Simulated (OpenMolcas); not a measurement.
## Which level was it?

C3H3BN2: 9 atoms, total charge 0, spin state singlet. SMILES: `CB(C#N)C#N`. Geometry: relaxed at PBE0-D4/def2-TZVP.

```xyz
9

C    -0.3940   -0.5809    0.9852
B     0.1615    0.1584   -0.2510
C     0.8280   -0.5990   -1.4041
N     1.3274   -1.1985   -2.2523
C     0.0222    1.6763   -0.4065
N    -0.0948    2.8197   -0.4906
H    -1.4339   -0.8437    0.7302
H     0.1167   -1.5213    1.1941
H    -0.4447    0.0428    1.8780
```

A calculation with OpenMolcas 26.06 gave:

The total energy is -250.3205 Eh and the dipole moment is 3.45 D. The HOMO energy is -8.71 eV, the LUMO energy is -4.37 eV and the HOMO–LUMO gap is 4.34 eV. The largest force is 2.387 eV/Å.

Which of these levels gave the numbers?
A. TPSS/def2-SVP
B. PBE0/def2-SVP
C. PBE/def2-SVP
D. B3LYP/6-31G* (Cartesian functions)

A. The others give -250.4670 Eh (B3LYP/6-31G* (Cartesian functions)), -249.9537 Eh (PBE/def2-SVP), -249.9656 Eh (PBE0/def2-SVP).

Timing: 4 timed runs behind this (inputs of 9 atoms) needed 57 to 85 s of wall time each, on one thread of Intel Xeon Platinum 8259CL (Skylake/Cascade Lake). Launch command of the longest: `pymolcas mol.inp > mol.log`. The hosts were shared, so the times are rough.
